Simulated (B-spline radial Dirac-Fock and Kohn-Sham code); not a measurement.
## Bk: M4-N45N45 lines in intermediate coupling

System: neutral berkelium, [Rn] 5f9 6d2 (an excited configuration).

The run's input, task.json:

```json
{"items": [{
  "Z": 97,
  "q": 0,
  "cfg": [[1, 0, 2], [2, 0, 2], [2, 1, 6], [3, 0, 2], [3, 1, 6], [3, 2, 10], [4, 0, 2], [4, 1, 6], [4, 2, 10], [4, 3, 14], [5, 0, 2], [5, 1, 6], [5, 2, 10], [5, 3, 9], [6, 0, 2], [6, 1, 6], [6, 2, 2]],
  "A": 247,
  "rrms": 5.8153,
  "do": ["binding", "quiet", "double"]
}]}
```

Run with: `python xray_run.py task.json out`

The computed values come from an atomic code on a B-spline grid: relaxed Dirac-Fock hole states (ΔSCF) with Breit and QED corrections and a finite nucleus. The two-hole levels come from diagonalising the Coulomb interaction among the jj configurations; intensities are independent-particle Coulomb rates. Kinetic energies are from the vacuum level. The model has no electron correlation. Open outer shells are spectators and are not coupled to the holes.

```csv
kinetic energy (eV),J,leading jj holes (weight),leading LS term (weight)
2389.0,0,N4N4 (0.99),³P0 (0.52)
2401.8,2,N4N4 (1.00),³F2 (0.62)
2453.2,4,N4N5 (1.00),¹G4 (0.85)
2454.0,1,N4N5 (1.00),³P1 (1.00)
2456.2,2,N4N5 (1.00),³P2 (0.51)
2461.3,3,N4N5 (1.00),³F3 (1.00)
2501.5,0,N5N5 (0.99),¹S0 (0.52)
2512.2,2,N5N5 (1.00),¹D2 (0.49)
2516.7,4,N5N5 (1.00),³F4 (0.85)
```

The intensity is shared as follows: 2453.2 eV 28.8 %, 2401.8 eV 25.7 %, 2461.3 eV 14.3 %, 2456.2 eV 13.2 %, 2454.0 eV 8.9 %, 2389.0 eV 8.4 %, 2512.2 eV 0.4 %, 2516.7 eV 0.1 %, 2501.5 eV 0.1 %.

The strongest line, by its leading LS label ¹G4, lies at 2453.2 eV. The mean weight of the leading component is 1.00 in jj and 0.71 in LS coupling, so jj labels describe these levels better.
